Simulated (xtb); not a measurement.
xtb was given this input:
```
$ xtb mol.xyz --gfn 2 --uhf 1 --opt vtight --json

# file mol.xyz
5

C     -0.03092158    -0.00622183    -0.01450903
O      1.32614244    -0.15871490    -0.04139578
H     -0.34877541    -0.10856373     1.01623161
H     -0.26359335     1.03343283    -0.28322851
H     -0.56178226    -0.68723207    -0.72856623
```

Task: What does this run give for the dipole moment, total energy at the end of the optimisation?

Result: 
| Property | Value |
|---|---|
| dipole moment | 3.29 D |
| total energy at the end of the optimisation | -7.6235 Eh |
